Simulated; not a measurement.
Values are calculated unless marked as measured or tabulated.
Problem. The mean radii <r> (bohr) of the occupied orbitals of an atom or ion are listed with their occupations. Code: a radial shooting solver on a logarithmic mesh with Libxc functionals. Model: scalar-relativistic Kohn-Sham, PBE, spin-unpolarised, spherical densities, finite nucleus; Fermi nuclear charge, rms radius of each element as measured or else 0.836 A^(1/3) + 0.57 fm.

| orbital | occ. | <r> |
|---|---|---|
| 1s | 2 | 0.01388 |
| 2s | 2 | 0.05827 |
| 2p | 6 | 0.05412 |
| 3s | 2 | 0.1503 |
| 3p | 6 | 0.1543 |
| 3d | 10 | 0.1403 |
| 4s | 2 | 0.3260 |
| 4p | 6 | 0.3506 |
| 4d | 10 | 0.3642 |
| 4f | 14 | 0.3622 |
| 5s | 2 | 0.6823 |
| 5p | 6 | 0.7680 |
| 5d | 10 | 0.9066 |
| 6s | 2 | 1.503 |
| 6p | 6 | 1.823 |
| 5f | 2 | 1.487 |

Name the element and its charge.

Solution. Z = 91, protactinium, charge +3: Pa3+ in [Rn] 5f2. The 1s radius gives Z: for a bare nucleus <r> = (2 gamma + 1)/(2Z) with gamma = sqrt(1 - (Z/c)^2), 0.01371 bohr for Z = 91, and screening makes it slightly larger (0.01388 here). The occupations add up to 88, and the charge is Z minus that.

The run behind this took 0.14 s on one thread (processor not recorded).
